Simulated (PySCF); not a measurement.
Computed IR spectrum (relative IR intensity) of a molecule C2H4GeN2. Coordinates come from a PBE-D3(BJ)/def2-SVP optimisation. Other conformers were not sampled. These are PBE-D3(BJ)/def2-SVP in PySCF values and carry that method's errors. Frequencies are harmonic and unscaled.

ν (cm⁻¹): 105 (vw), 289 (vw), 433 (w), 460 (w), 562 (w), 611 (w), 699 (w), 769 (vs), 828 (m), 848 (w), 965 (w), 1316 (m), 1634 (m), 2090 (m), 2100 (s), 2134 (m), 2224 (m), 3018 (w) (against the strongest line: vs over 80 %, s over 45 %, m over 15 %, w over 4 %, vw less)

Question: Which molecule gave these data?
A) N#C/N=[CH]\[GeH3]
B) [CH]1=NC=[N][GeH2]1
C) C1=[N][GeH2][N]=C1
D) N#C/C=[N]\[GeH3]

Answer: A, N#C/N=[CH]\[GeH3]
